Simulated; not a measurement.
A set of 12 reactions (isomerisation), with CCSD(T)/CBS values in kJ/mol:

```tsv
reaction	ΔE
`C=C(O)C#N` → `C#COC=N`	178.3
`[SiH3]BCS[SiH3]` → `BC([SiH3])S[SiH3]`	-28.4
`O/C([SiH3])=C/[SiH3]` → `O[SiH2]/C=C/[SiH3]`	-155.1
`CC(C)CF` → `CCC(C)F`	-13.8
`O[Si]([SiH3])([SiH3])Cl` → `O[SiH2][SiH2][SiH2]Cl`	13.2
`F[C]1(S)[O][GeH2]1` → `[F][GeH]1[O]C[S]1`	-288.2
`C=CSCC` → `C1CCSC1`	-76.7
`F[C]1=C[CH2][AlH]1` → `C=[C]1[AlH][CH]1F`	141.4
`CC[Si]1(F)C=N1` → `C#CN(C)[SiH2]F`	46.1
`CS[Si]O[SiH3]` → `O[Si]1(S)C[SiH2]1`	85.6
`F[C]1=C[CH2][AlH]1` → `C#[C][Al]([CH3])[F]`	-279.8
`[F][SnH]1[CH2]C[CH2]1` → `C=[CH][SnH]([CH3])[F]`	-7.5
```

Calculated with an electronic-structure code (gas phase, PBE0-D4/def2-TZVP geometries, no zero-point term in ΔE). CBS: MP2 limit from def2 TZ/QZ plus the TZ coupled-cluster correction, frozen cores. Double bonds are as drawn, so ΔE can hold a change between cis and trans. DFT in def2-TZVPP. B3LYP here is the variant with VWN-RPA as its local correlation; programs differ in this. Elements past krypton have def2 core potentials. For Ge, Sn outer-core shells are correlated without core-valence functions, which leaves a few kJ/mol of doubt a bond. Scalar relativity is left out up to krypton. One conformer a species, not always the lowest.

Give the mean, mean absolute and largest difference (level minus CCSD(T)/CBS, kJ/mol) for: PBE0-D4, B3LYP-D4, ωB97X-V, ωB97M-V, PBE, HF/def2-TZVPP, SCS-MP2/def2-TZVPP, CCSD/def2-TZVPP, CCSD(T)/def2-TZVPP, HF/def2-QZVPP, MP2/def2-QZVPP, SCS-MP2/def2-QZVPP, HF/CBS(def2), CCSD/CBS(def2). (Best estimate.)

Computed: 
```tsv
level	mean	mean absolute	largest
PBE0-D4	6.2	12.6	48.8
B3LYP-D4	3.3	9.2	16.0
ωB97X-V	4.1	8.1	32.6
ωB97M-V	3.7	5.5	21.9
PBE	8.8	16.4	49.5
HF/def2-TZVPP	-4.7	17.4	-40.9
SCS-MP2/def2-TZVPP	-1.7	5.8	-12.7
CCSD/def2-TZVPP	-0.1	3.9	-9.7
CCSD(T)/def2-TZVPP	1.0	2.1	4.6
HF/def2-QZVPP	-5.0	17.9	-41.8
MP2/def2-QZVPP	-3.0	6.0	-11.8
SCS-MP2/def2-QZVPP	-2.6	5.8	-13.5
HF/CBS(def2)	-5.1	17.9	-41.9
CCSD/CBS(def2)	-1.1	3.0	-7.4
```

The largest T1 diagnostic in the set is 0.015, for `F[C]1(S)[O][GeH2]1` (customary mark 0.02).

CCSD(T)/CBS is a level of theory with its own doubt, and the functionals carry their triple-zeta basis error, so these figures describe this set and don't rank the functionals.

Wall times of runs on species here (8 to 14 atoms): PBE0-D4/def2-TZVPP single point (23 runs), 1.4 to 20 s each on 2 to 4 threads, plus one NVIDIA H100 GPU for one of the runs; B97M-V/def2-TZVPP single point (15 runs), 3.3 to 26 s each on 2 to 4 threads; MP2/def2-QZVPP single point (23 runs), 9 to 43 s each on 2 to 4 threads, plus one NVIDIA H100 GPU for 2 of the runs; PBE0-D4/def2-TZVP vibrational analysis (15 runs), 77 s to 3.5 min each on 2 to 4 threads, plus one NVIDIA H100 GPU for one of the runs. They ran on various AMD EPYC, Arm Neoverse and Intel Xeon processors (where recorded). Some hosts and some GPUs were shared, so the times are rough. The program was a development build.
